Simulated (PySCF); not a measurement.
Here is a job for PySCF.
```python
from pyscf import gto, scf, dft

mol = gto.M(
    atom='''
C    -3.137915    0.175237    0.041064
C    -1.889130   -0.646388   -0.250932
C    -0.709130    0.248440   -0.644721
C     0.504758   -0.562710   -0.952946
C     1.668032   -0.502530   -0.328013
Cl    2.000248    0.575626    0.976883
H    -2.953571    0.873062    0.854785
H    -3.435514    0.744457   -0.837105
H    -3.963122   -0.473239    0.325730
H    -2.095347   -1.350776   -1.060015
H    -1.616798   -1.225604    0.633773
H    -0.494393    0.947658    0.163816
H    -0.984853    0.825339   -1.532293
H     0.405291   -1.279517   -1.757025
H     2.514410   -1.119324   -0.585400
''',
    basis='def2-svpd',
    charge=0,
    spin=0,
    verbose=4,
    max_memory=1800,
)

mf = dft.RKS(mol)
mf.xc = 'b3lyp'
mf = mf.density_fit(auxbasis='def2-universal-jkfit')
mf.kernel()
```

Question: Give the number of basis functions at the level DF-B3LYP/def2-SVPD (PySCF).

Answer: 199

Question: What is the nuclear repulsion energy at this geometry (it doesn't depend on the functional or basis)?

Answer: 274.6350 Eh

Question: What Mulliken (on the basis functions themselves) charges in atom order does DF-B3LYP/def2-SVPD give?

Answer: C1 0.80, C2 -0.13, C3 0.27, C4 0.25, C5 0.17, Cl6 -0.44, H7 -0.08, H8 -0.04, H9 -0.15, H10 -0.13, H11 -0.17, H12 0.03, H13 -0.11, H14 -0.20, H15 -0.08. The diffuse functions of def2-SVPD make Mulliken charges unreliable: the strongly positive methyl carbon C1 and its negative hydrogens are artefacts of the basis, not real polarity.

Question: Roughly what does it cost on one core?

Answer: very roughly 22 core-seconds.
